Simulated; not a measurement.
I2+, 51 electrons, occupied as [Kr] 4d10 5s2 5p3.

Method: Dirac Kohn-Sham, relativistic LDA (MacDonald-Vosko exchange, VWN5 correlation), spin-unpolarised, spherical densities, finite nucleus; open shells fill j = l - 1/2 first; Fermi nuclear charge, rms radius 4.75 fm; computed with a radial shooting solver on a logarithmic mesh with Libxc functionals.

Energy parts (hartree):
part                        energy
total                  -7101.71969
kinetic                 7505.10067
electron-nucleus      -17218.94708
Hartree                 2776.83465
exchange-correlation    -164.70792

Orbitals (lengths in bohr, moments of r in powers of bohr; r(90%) holds 90 % of the orbital's charge):
orbital  occ.  eigenvalue (hartree)     <r^2>      <r>  r(90%)
1s1/2       2             -1204.781  0.001012  0.02733  0.0491
2s1/2       2             -186.9745   0.01623   0.1171   0.182
2p1/2       2             -175.7230   0.01198  0.09869   0.162
2p3/2       4             -164.8507   0.01327   0.1044   0.169
3s1/2       2             -38.33427    0.1134   0.3149   0.463
3p1/2       2             -33.63849    0.1080   0.3048   0.458
3p3/2       4             -31.59154    0.1161   0.3163   0.475
3d3/2       4             -23.24404   0.09748   0.2868   0.451
3d5/2       6             -22.81137   0.09983   0.2905   0.456
4s1/2       2              -7.33342    0.6211   0.7411    1.07
4p1/2       2              -5.68756    0.6820   0.7732    1.13
4p3/2       4              -5.28431    0.7331   0.8018    1.17
4d3/2       4              -2.62411    0.9760   0.9131    1.39
4d5/2       6              -2.56062     1.001   0.9245    1.41
5s1/2       2              -1.32467     3.954    1.875    2.71
5p1/2       2              -0.93577     5.235    2.152    3.14
5p3/2       1              -0.88748     5.631    2.233    3.26

The highest occupied level is 5p3/2 at -24.150 eV. The electron density at the nucleus is 2.461e+05 e/bohr^3. Summed over all electrons, <r^2> = 41.46 bohr^2, which gives a Langevin (diamagnetic) susceptibility term of -32.8 x 10^-6 cm^3/mol. The density falls to 0.001 e/bohr^3 at r = 3.89 bohr. For comparison, the ionisation energy in NIST's Atomic Spectra Database is 29.57 eV (measured). In exact Kohn-Sham theory the highest level is minus the ionisation energy, but local and semilocal functionals leave it too shallow, through self-interaction and a potential that decays too fast; potentials with the right tail come closer.

Beside tabulated values, note that spin-unpolarised runs miss the spin-polarisation part of the exchange energy of open shells.

Cost: the calculation behind this took 0.13 s on one thread (processor not recorded).
